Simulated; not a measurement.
Reactions of BBrClH₃Si (`B[SiH](Cl)Br`).

Calculated with an electronic-structure code (gas phase, PBE0-D4/def2-TZVP geometries, no zero-point term in ΔE). CBS: MP2 limit from def2 TZ/QZ plus the TZ coupled-cluster correction, frozen cores. This one scheme is used for every species. Functionals use def2-TZVPP. B3LYP here is the variant with VWN-RPA as its local correlation; programs differ in this. def2 core potentials past Kr. For Br, Sn outer-core shells are correlated without core-valence functions, which leaves a few kJ/mol of doubt a bond. Scalar relativity is left out up to krypton. One conformer a species, not always the lowest. Close contacts that the SMILES don't draw, and that count in the energies: Br···B 2.50 Å in `B[SiH](Cl)Br`; S···B 2.13 Å in `BC(C)=S`.

| reaction | B3LYP-D4 (kcal/mol) | r2SCAN-D4 (kcal/mol) |
| --- | --- | --- |
| `B[SiH](Cl)Br` + H₂ → `B[SiH2]Cl` + HBr | 18.0 | 21.3 |
| `B[SiH](Cl)Br` → `BBr` + `[SiH]Cl` | 41.4 | 49.2 |
| `B[SiH](Cl)Br` + `C=CO[Si](O)(O)O` → `C=C[SiH](Cl)Br` + `BO[Si](O)(O)O` | -53.5 | -51.1 |
| `B[SiH](Cl)Br` + `CC(O)=S` → `O[SiH](Cl)Br` + `BC(C)=S` | -38.4 | -38.3 |
| `B[SiH](Cl)Br` + `NBCBr` → `B[SiH](Cl)BN` + `BrCBr` | 42.1 | 45.0 |
| `B[SiH](Cl)Br` + `C[SiH](C)[SnH3]` → `B[SiH](Cl)[SnH3]` + `C[SiH](C)Br` | -4.2 | -6.0 |
| `B[SiH](Cl)Br` + `C[CH2][AlH][CH3]` → `B[CH2][AlH][CH3]` + `C[SiH](Cl)Br` | -32.6 | -32.7 |
| `B[SiH](Cl)Br` + H–F → `B[SiH](F)Cl` + HBr | -11.2 | -8.8 |
| `B[SiH](Cl)Br` + `NC1[SiH2]S1` → `BC1[SiH2]S1` + `N[SiH](Cl)Br` | -44.0 | -43.2 |
| `B[SiH](Cl)Br` + `[CH3][AlH][OH]` → `B[O][AlH][CH3]` + `Cl[SiH2]Br` | -39.8 | -36.8 |

(1) Give the CCSD(T)/CBS values in the same order. (Best estimate.)

Largest T1 diagnostic: 0.019, for `BC(C)=S`.

Answers

(1) The calculation gave: 18.5, 43.0, -55.6, -40.5, 43.4, -5.3, -33.5, -9.5, -46.7, -38.7 kcal/mol.

Wall times of runs on species here (2 to 14 atoms): PBE0-D4/def2-TZVPP single point (29 runs), 0.05 to 4.6 s each on 2 to 4 threads, plus one NVIDIA H100 GPU for 2 of the runs; PBE0-D4/def2-TZVP vibrational analysis (27 runs), 0.15 s to 5.3 min each on 2 to 4 threads. They ran on various AMD EPYC, Arm Neoverse and Intel Xeon processors (where recorded). Some hosts and some GPUs were shared, and the program was a development build.
